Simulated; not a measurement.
All-electron atom: Lr73+ in [Ar] 3d10 4s2 (the NIST ground configuration). All-electron calculation, scalar-relativistic Kohn-Sham, PBE, spin-unpolarised, spherical densities, finite nucleus; Fermi nuclear charge, rms radius 5.95 fm (estimated from 0.836 A^(1/3) + 0.57 fm). Program: a radial shooting solver on a logarithmic mesh with Libxc functionals.

Unscreened Slater integrals over Kohn-Sham orbitals (eV).

F0(4s,4s): 101.47
F0(4s,3d): 125.78
G2(4s,3d): 13.117
F0(4s,3p): 123.67
G1(4s,3p): 13.400
F0(4s,3s): 124.84
G0(4s,3s): 10.156
F0(3d,3d): 211.50
F2(3d,3d): 108.72
F4(3d,3d): 70.187
F0(3d,3p): 198.62
F2(3d,3p): 95.465
G1(3d,3p): 103.83
G3(3d,3p): 68.952
F0(3d,3s): 204.02
G2(3d,3s): 88.123
F0(3p,3p): 191.51
F2(3p,3p): 95.074
F0(3p,3s): 195.60
G1(3p,3s): 127.32
F0(3s,3s): 200.44

Run time: the calculation behind this took 0.11 s (wall time) on one thread (processor not recorded).
